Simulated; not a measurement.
Reactions of propane.

Isolated molecules relaxed with PBE0-D4/def2-TZVP; ΔE leaves out vibrations. CCSD(T)/CBS is the MP2 limit (def2-TZVPP, def2-QZVPP) plus CCSD(T) − MP2 in def2-TZVPP, frozen cores. This one scheme is used for every species, atoms too. No spin–orbit coupling; open shells (•) take unrestricted orbitals. Spin–orbit coupling would lower the free atoms: a little for F. def2 core potentials past Kr. For Ge, Sn outer-core shells are correlated without core-valence functions, so the limit isn't a true one: a few kJ/mol of doubt a bond, and 10 to 20 or more in all where bonds break to atoms. Scalar relativity is left out up to krypton. One conformer a species, not always the lowest.

(1) Order these by ΔE at CCSD(T)/CBS, lowest first. (Best estimate.)
A. `CCC` + `NC(=O)[SiH2]Cl` → `CNC(=O)[SiH2]Cl` + `CC`
B. `CCC` + `[CH3]`• → `C[CH]C`• + CH₄
C. `CCC` + F• → `C[CH]C`• + H–F
D. `CCC` + `CCS` → `CCSCC` + CH₄
E. `CCC` + `OBO` → `CCOBO` + CH₄
F. `CCC` + `[OH][GeH]` → `C[CH2][Ge][OH]` + CH₄
G. `CCC` + `C[O][Sn]([OH])([O]C)[O]C` → `C[O][Sn]([O]C)([O]C)[O]C` + `CC`

Largest T1 diagnostic: 0.016, for `[OH][GeH]`.

Answers

(1) C (-148.8 kJ/mol), F (-42.8 kJ/mol), B (-25.1 kJ/mol), D (-7.4 kJ/mol), A (+18.9 kJ/mol), E (+33.0 kJ/mol), G (+62.2 kJ/mol).

Wall times of runs on species here: PBE0-D4/def2-TZVP vibrational analysis (10 runs), 1.2 s to 3.5 min each. They ran on 2 to 4 threads of various AMD EPYC, Arm Neoverse and Intel Xeon processors (where recorded). Some shared hosts; development build.
